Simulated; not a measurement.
`C=C/C(Cl)=N/[SiH3]` + NH₃ → `N/C(Cl)=N/[SiH3]` + ethylene  (substitution at a C–C bond)

Isolated molecules relaxed with PBE0-D4/def2-TZVP; ΔE leaves out vibrations. CCSD(T)/CBS adds triple-zeta CCSD(T) − MP2 to the extrapolated MP2 energy (def2 sets, frozen cores). This one scheme is used for every species. Double bonds are as drawn, so ΔE can hold a change between cis and trans. DFT in def2-TZVPP. One conformer a species, not always the lowest.

CCSD(T)/CBS gives +3.1 kJ/mol.

Task: Another level gave -9.8 kJ/mol. Which?
A. BLYP-D4/def2-TZVPP
B. MP2/def2-TZVPP
C. HF/def2-TZVPP
D. revPBE/def2-TZVPP

Result: D. revPBE -9.8, HF/def2-TZVPP -17.3, BLYP-D4 -3.8, MP2/def2-TZVPP 3.0 kJ/mol.

Largest T1 diagnostic among the species: 0.013.

The D4 term adds +5.5 kJ/mol with B3LYP and +3.1 kJ/mol with PBE0; it sums over pairs of atoms, weighted by their polarisabilities, and B3LYP, whose exchange is more repulsive, gets the larger term. At CCSD(T), def2-SVP lies −11.5 kJ/mol from the extrapolated value and def2-TZVPP −1.2 kJ/mol. From BLYP to BHLYP (50 % exact exchange), in def2-TZVPP and without D4, ΔE moves by −3.1 kJ/mol.

CCSD(T)/CBS has its own doubt, a few kJ/mol and more with outer-core shells, so smaller differences from it don't rank the levels.

B3LYP here is the variant with VWN-RPA as its local correlation; programs differ in this.

Wall-clock times of runs on species here (4 to 12 atoms): BLYP-D4/def2-TZVPP single point (4 runs), 0.46 to 2.9 s each; CCSD(T)/def2-SVP single point (4 runs), 0.35 to 10 s each; PBE0-D4/def2-TZVP relaxation (4 runs), 2.4 to 69 s each; PBE0-D4/def2-TZVP vibrational analysis (4 runs), 7.5 s to 4.5 min each. They ran on 2 to 4 threads of various AMD EPYC and Arm Neoverse processors. The hosts were shared, and the program was a development build.
